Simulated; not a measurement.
Values are calculated unless marked as measured or tabulated.
Task: The mean radii <r> (bohr) of the occupied orbitals of an atom or ion are listed with their occupations. Level of theory: scalar-relativistic Kohn-Sham, PBE, spin-unpolarised, spherical densities, finite nucleus; Fermi nuclear charge, rms radius of each element as measured or else 0.836 A^(1/3) + 0.57 fm (a radial shooting solver on a logarithmic mesh with Libxc functionals).

orbital  occ.      <r>
1s          2  0.01457
2s          2  0.06121
2p          6  0.05640
3s          2   0.1579
3p          6   0.1611
3d         10   0.1463
4s          2   0.3439
4p          6   0.3687
4d         10   0.3842
4f         14   0.3877
5s          2   0.7318
5p          6   0.8255
5d         10   0.9957
6s          2    1.674
6p          6    2.085
7s          1    4.333
7f          1    30.92

Name the element and its charge.

Result: Z = 88, radium, charge 0: Ra in [Rn] 7s1 7f1. The 1s radius gives Z: for a bare nucleus <r> = (2 gamma + 1)/(2Z) with gamma = sqrt(1 - (Z/c)^2), 0.01439 bohr for Z = 88, and screening makes it slightly larger (0.01457 here). The occupations add up to 88, and the charge is Z minus that.

Run time: the calculation behind this took 0.63 s on one thread (processor not recorded).
